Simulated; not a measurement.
Reaction (cleavage of the Ge–Ge bond): `[GeH3][GeH3]` + `CC#CS` → `CC#C[S][GeH3]` + GeH₄

Isolated molecules relaxed with PBE0-D4/def2-TZVP; ΔE leaves out vibrations. CCSD(T)/CBS adds triple-zeta CCSD(T) − MP2 to the extrapolated MP2 energy (def2 sets, frozen cores). Functionals use def2-TZVPP. B3LYP here is the variant with VWN-RPA as its local correlation; programs differ in this. For Ge outer-core shells are correlated without core-valence functions, which leaves a few kJ/mol of doubt a bond. Scalar relativity is left out up to krypton. Each species was taken in one conformer, which may not be the lowest.

| level | ΔE (kcal/mol) | difference from CCSD(T)/CBS |
| --- | --- | --- |
| r2SCAN-D4 | -4.5 | -0.3 |
| PBE0-D4 | -4.0 | 0.2 |
| ωB97X-V | -4.6 | -0.4 |
| ωB97M-V | -4.3 | -0.1 |
| B2PLYP | -4.5 | -0.3 |
| r2SCAN | -4.3 | -0.1 |
| PBE0 | -3.4 | 0.8 |
| B3LYP | -3.5 | 0.7 |
| HF/def2-TZVPP | -5.6 | -1.4 |
| MP2/def2-TZVPP | -5.9 | -1.7 |
| SCS-MP2/def2-TZVPP | -5.8 | -1.6 |
| CCSD(T)/def2-TZVPP | -4.5 | -0.3 |
| HF/def2-QZVPP | -5.7 | -1.5 |
| SCS-MP2/def2-QZVPP | -5.8 | -1.6 |
| HF/CBS(def2) | -5.7 | -1.5 |
| MP2/CBS(def2) | -5.7 | -1.5 |
| CCSD(T)/CBS | -4.2 | 0 |

Largest T1 diagnostic among the species: 0.012.

The D4 term adds −1.0 kcal/mol with B3LYP and −0.6 kcal/mol with PBE0; it sums over pairs of atoms, weighted by their polarisabilities, and B3LYP, whose exchange is more repulsive, gets the larger term.

CCSD(T)/CBS has its own doubt, a few kJ/mol and more with outer-core shells, so smaller differences from it don't rank the levels.

Wall times of runs on species here (5 to 11 atoms): PBE0-D4/def2-TZVPP single point (4 runs), 0.7 to 3.1 s each on 2 to 4 threads; PBE0-D4/def2-TZVP vibrational analysis (3 runs), 17 s to 1.8 min each on 2 threads. They ran on Arm Neoverse V1 or Arm Neoverse V2 (where recorded). Some hosts were shared with other jobs. The program was a development build.
